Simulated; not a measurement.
All-electron atom: Mt I in [Rn] 5f14 6d7 7s2 (a chosen configuration; the ground configuration is not known). All-electron calculation, Dirac Kohn-Sham, BLYP, spin-unpolarised, spherical densities, finite nucleus; open shells fill j = l - 1/2 first; Fermi nuclear charge, rms radius 6.02 fm (estimated from 0.836 A^(1/3) + 0.57 fm). Program: a radial shooting solver on a logarithmic mesh with Libxc functionals.

Radial electron density D(r) = 4 pi r^2 rho(r):

```
   r/bohr * D(r) (the largest magnitude, 219, reaches the edge; | marks zero)
0.0004619 |      *
0.0006412 |         *
 0.000883 |             *
 0.001226 |                  *
 0.001688 |                         *
 0.002343 |                                *
 0.003227 |                                        *
  0.00448 |                                             *
 0.006219 |                                               *
 0.008564 |                                             *
  0.01189 |                                         *
  0.01637 |                                         *
  0.02273 |                                                *
   0.0313 |                                                      *
  0.04345 |                                                 *
  0.06031 |                                             *
  0.08306 |                                                     *
   0.1153 |                                                 *
   0.1588 |                                     *
   0.2204 |                                          *
   0.3035 |                            *
   0.4214 |                *
    0.585 |               *
   0.8056 |         *
    1.118 |    *
     1.54 |  *
    2.138 |*
    2.944 *
    4.087 *
    5.673 *
    7.813 *
```

D(r) has 5 maxima, at r = 0.00602, 0.0323, 0.0929, 0.220, 0.507 bohr, and minima at 0.0141, 0.0566, 0.160, 0.439 bohr, inside which lie 2.22, 10.59, 30.27, 63.67 electrons.

Timing: the run behind this took 0.3 s of wall time on one thread (processor not recorded).
